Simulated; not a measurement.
Values are calculated unless marked as measured or tabulated.
All-electron atom: the promethium ion Pm7+ in [Kr] 4d10 4f3 5s2 5p3. Code: a radial shooting solver on a logarithmic mesh with Libxc functionals. Model: scalar-relativistic Kohn-Sham, r2SCAN, spin-unpolarised, spherical densities, finite nucleus; meta-GGA in the generalised Kohn-Sham scheme; Fermi nuclear charge, rms radius 4.962 fm.

X-ray form factor f0, the Fourier transform of the density (f0(0) = 54):

sin(theta)/lambda (1/angstrom)  f0 (electrons)
0.05                                    53.572
0.1                                     52.340
0.15                                    50.447
0.2                                     48.090
0.25                                    45.479
0.3                                     42.796
0.4                                     37.697
0.5                                     33.285
0.6                                     29.569
0.8                                     23.811
1                                       19.874
1.25                                    16.738
1.5                                     14.529
2                                       10.754

Run time: the run behind this took 0.14 s (wall time) on one thread (processor not recorded).
